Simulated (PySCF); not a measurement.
**Electron correlation in Rn³⁺ (radon, charge +3)**

[Xe] 4f14 5d10 6s2 6p3, high-spin 4S determinant. All numbers are calculated (PySCF 2.14, the spin-free X2C one-electron Hamiltonian (Gaussian nucleus), in x2c-TZVPPall with one added diffuse shell each of s, p, d, f type (12s8p7d4f, 99 functions)). Frozen: [Xe] 4f14 5d10; 5 electrons correlated.

MP2 pair energies summed by pair of shells (mhartree):

| pair | energy | share (%) |
| --- | --- | --- |
| 6s-6p | -35.54 | 66.2 |
| 6p-6p | -12.18 | 22.7 |
| 6s-6s | -5.94 | 11.1 |

Total MP2 correlation energy: -53.66 mhartree.

Same-spin part -14.85 and opposite-spin part -38.81 mhartree; SCS-MP2 scales them by 1/3 and 6/5 to -51.53 mhartree.

Spin-orbit coupling is strong in this species, so the high-spin LS determinant is a model state.
